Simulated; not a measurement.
Problem. The einsteinium ion Es+, configuration [Rn] 5f11 7s1. All-electron calculation, scalar-relativistic Kohn-Sham, Slater X-alpha with alpha = 0.814, spin-unpolarised, spherical densities, finite nucleus; Fermi nuclear charge, rms radius 5.85 fm (estimated from 0.836 A^(1/3) + 0.57 fm). Program: a radial shooting solver on a logarithmic mesh with Libxc functionals. Some entries of the table are withheld. Estimate them.

orbital  occ.  eigenvalue (eV)  <r> (bohr)  <1/r> (bohr^-1)
1s          2        -139155.9     0.01220              (1)
2s          2        -26826.83     0.05111            33.28
2p          6        -21686.49     0.04867            26.59
3s          2        -6945.453      0.1321            12.18
3p          6        -5541.182      0.1380            10.33
3d         10        -4455.890      0.1260            9.493
4s          2        -1851.555         (2)            5.345
4p          6        -1393.370      0.3085            4.606
4d         10        -979.4830      0.3186            4.159
4f         14        -557.9966      0.3085            3.823
5s          2        -429.9283      0.5757              (3)
5p          6        -282.7439      0.6521            2.107
5d         10        -141.2932         (4)            1.769
6s          2              (5)       1.269            1.046
6p          6         -32.4226       1.613           0.8015
5f         11              (6)       1.123            1.198
7s          1          -9.6470       3.454           0.3610

Solution. 
(1) 1s <1/r> (bohr^-1): 140.8
(2) 4s <r> (bohr): 0.2836
(3) 5s <1/r> (bohr^-1): 2.475
(4) 5d <r> (bohr): 0.7536
(5) 6s eigenvalue (eV): -66.3297
(6) 5f eigenvalue (eV): -13.0630

The run behind this took 0.15 s of wall time on one thread (processor not recorded).
